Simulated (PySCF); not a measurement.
# GaSiH6NO2

The system: GaSiH6NO2, a small molecule; neutral, singlet. The structure, one conformer, was relaxed in the gas phase by PBE0-D3(BJ)/def2-SVP. No frequency run checks that it is a minimum.

SMILES: [OH][Ga]([OH])[NH][SiH3]

Coordinates in Å:
```
O1     -0.097   -2.924    0.135
Ga2     0.299   -1.203    0.320
O3      1.701   -0.772    1.327
N4     -0.749    0.021   -0.528
Si5    -0.552    1.743   -0.564
H6      0.499   -3.497    0.629
H7      1.849    0.177    1.398
H8     -1.529   -0.377   -1.045
H9     -0.302    2.278   -1.940
H10     0.643    2.046    0.286
H11    -1.730    2.479   -0.007
```

Shieldings: GIAO PBE0/pcSseg-2. Shifts are against computed references at the same level: H TMS (σ 31.24 ppm), Si TMS (σ 341.3 ppm). Core levels by delta-SCF with SCAN, pcX-2 on the ionised atom and pcseg-1 elsewhere, spin-free X2C (2p3/2 is the spin-free 2p value less a third of a first-order spin-orbit splitting); from the vacuum level, for chosen atoms.

Problem. Give the shieldings and core levels atom by atom.

Solution. 
| atoms | bonded to | σ (ppm) | δ (ppm) | core level (eV) |
| --- | --- | --- | --- | --- |
| O1 | 1 Ga + 1 H | 303.3 | - | 1s 538.02 |
| Ga2 | 1 N + 2 O | 1425.4 | - | - |
| O3 | 1 Ga + 1 H | 297.7 | - | 1s 537.97 |
| N4 | 1 Ga + 1 Si + 1 H | 249.2 | - | 1s 404.33 |
| Si5 | 1 N + 3 H | 393.4 | -52.1 | 2p3/2 107.21 |
| H6 | 1 O | 30.10 | 1.15 | - |
| H7 | 1 O | 29.54 | 1.71 | - |
| H8 | 1 N | 30.88 | 0.37 | - |
| H9 H10 H11 | 1 Si | 26.40 | 4.84 | - |

Values are those of this one static structure, with the three H of a rotating XH3 group averaged; atoms that internal rotation interchanges would show their mean in an NMR spectrum.

Problem. By CAM-B3LYP/def2-SVPD (TDDFT singlets, Tamm-Dancoff triplets, ionisation by delta-SCF), where does absorption start, and what does vertical ionisation take?

Solution. The lowest singlet lies at 5.71 eV (f 0.006), the strongest of the first 6 at 7.55 eV (f 0.114), the lowest triplet at 5.36 eV; vertical ionisation takes 9.94 eV.

Shieldings and excitations lack spin-orbit coupling, which matters at and next to atoms heavier than Zn.

The 3 runs behind this took 3 min in all, one thread each of Arm Neoverse V1 on a shared host, launched as `OMP_NUM_THREADS=1 python cluster_run.py task.json out`.
